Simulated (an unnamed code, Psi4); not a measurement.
Input for Psi4:
```
memory 2 GB

molecule mol {
0 1
Ga    1.462777   -0.256891   -0.022862
Ga   -1.467729    0.286402   -0.204175
O     0.217631    1.252481    0.035270
C     0.459174    2.637071    0.279719
H     1.349725    2.746752    0.905953
H     0.617188    3.166568   -0.664006
H    -0.402555    3.071953    0.795050
H     2.114698   -0.480519    1.359958
H     2.228218   -0.292676   -1.362608
O    -0.230896   -1.229889   -0.154595
C    -0.492776   -2.631886   -0.123250
H    -1.470697   -2.809697    0.334265
H    -0.491921   -3.040316   -1.137712
H     0.280252   -3.134184    0.466102
H    -2.316579    0.341410    1.085653
H    -2.030244    0.496666   -1.625967
}

set {
  basis sto-3g
  reference rhf
  scf_type pk
  puream true
  d_convergence 1e-8
}

energy('scf')
print_variables()
```

**Question.** Write the same job for the unnamed code.

**Answer.** This is not unique; one that fits is 
Unnamed-code input:
```yaml
crystal:
  periodic: [false, false, false]
  atoms:
    - {symbol: Ga, position_ang: [1.46277704, -0.25689119, -0.02286225]}
    - {symbol: Ga, position_ang: [-1.46772919, 0.28640224, -0.20417473]}
    - {symbol: O, position_ang: [0.21763087, 1.25248104, 0.03527047]}
    - {symbol: C, position_ang: [0.45917358, 2.63707123, 0.27971933]}
    - {symbol: H, position_ang: [1.34972456, 2.74675217, 0.90595294]}
    - {symbol: H, position_ang: [0.61718755, 3.16656778, -0.66400551]}
    - {symbol: H, position_ang: [-0.40255524, 3.07195260, 0.79505032]}
    - {symbol: H, position_ang: [2.11469829, -0.48051900, 1.35995838]}
    - {symbol: H, position_ang: [2.22821843, -0.29267559, -1.36260812]}
    - {symbol: O, position_ang: [-0.23089643, -1.22988886, -0.15459538]}
    - {symbol: C, position_ang: [-0.49277585, -2.63188593, -0.12324978]}
    - {symbol: H, position_ang: [-1.47069655, -2.80969659, 0.33426539]}
    - {symbol: H, position_ang: [-0.49192127, -3.04031612, -1.13771159]}
    - {symbol: H, position_ang: [0.28025229, -3.13418361, 0.46610250]}
    - {symbol: H, position_ang: [-2.31657865, 0.34140993, 1.08565313]}
    - {symbol: H, position_ang: [-2.03024358, 0.49666626, -1.62596650]}
basis:
  gaussian:
    orbitals: STO-3G
hamiltonian:
  xc: hf
accuracy: high
```

Both were run: Psi4 gave -4030.217124 Eh and the unnamed code -4030.217124 Eh, 0.000 mEh apart.
